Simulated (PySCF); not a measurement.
C5H14O2Si, charge +1, doublet, geometry from GFN2-xTB (a state made from the parent by changing its charge; the spin is typed, not shown lowest). Base run: DF-R2SCAN/3-21G (PySCF).

Input for PySCF:
```python
from pyscf import gto, scf, dft

mol = gto.Mole()
mol.atom = '''
    Si   -0.07034007   -0.46692107    0.40875854
    C    -0.61302602   -1.95038314   -0.74377707
    O    -1.00321190    0.79676918    0.12855976
    C    -2.28898493    1.30687439    0.36180109
    C    -3.12653104    0.46283763    1.29526504
    O     1.45794344   -0.20060105    0.04953381
    C     2.35617708    0.69367005   -0.53632477
    C     3.44830266   -0.03606383   -1.28996880
    H    -0.01774519   -0.97938541    1.77322163
    H    -0.72023187   -1.57524031   -1.75604878
    H    -1.55496523   -2.34817324   -0.38814646
    H     0.15417414   -2.71270128   -0.70155497
    H    -2.15230730    2.31711684    0.76924125
    H    -2.77826170    1.41322442   -0.61508112
    H    -3.29201733   -0.52752380    0.87706454
    H    -4.08968189    0.93967479    1.45101689
    H    -2.63094844    0.35364887    2.25806251
    H     1.81687508    1.39740034   -1.18153583
    H     2.80029083    1.28413498    0.27996857
    H     3.02431077   -0.59883476   -2.11962525
    H     4.16673149    0.67926440   -1.67821299
    H     3.96505903   -0.73666629   -0.63771100
'''
mol.basis = '3-21g'
mol.charge = 1
mol.spin = 1
mol.verbose = 4
mol.build()

mf = dft.UKS(mol)
mf.xc = 'r2scan'
mf = mf.density_fit(auxbasis='def2-universal-jkfit')
mf.kernel()
```

Variants of this job, named by their change:

| change | ΔE vs base (eV) | <S^2> | SCF cycles | outcome |
|---|---|---|---|---|
| base | 0.00 | 0.754 | 14 | converged |
| charge = 2; multiplicity = 1 | - | - | 20 | not converged |
| charge = 2; multiplicity = 3 | 13.99 | 2.009 | 16 | converged |
| charge = 3; multiplicity = 2 | 33.26 | 0.987 | 26 | converged |
| charge = 0; multiplicity = 1 | -8.28 | 0.000 | 10 | converged |
| charge = 3; multiplicity = 2; reference = restricted open-shell | - | - | - | cut at the time limit |
| reference = restricted open-shell | - | - | 16 | not converged |
| charge = 2; multiplicity = 3; reference = restricted open-shell | 14.05 | 2.000 | 18 | converged |
| charge = 1; multiplicity = 4 | 7.75 | 3.757 | 17 | converged |

Open shells are given as the SCF converged; they aren't shown to be the lowest states, and a large step between rows can be another state.

All states are at the same geometry, so the differences are vertical. Another spin state of an ion may lie lower. Anions depend strongly on diffuse functions, and one that lies above the neutral species isn't bound at this level. A row whose <S^2> is well above S(S+1) is a mixture of spin states.
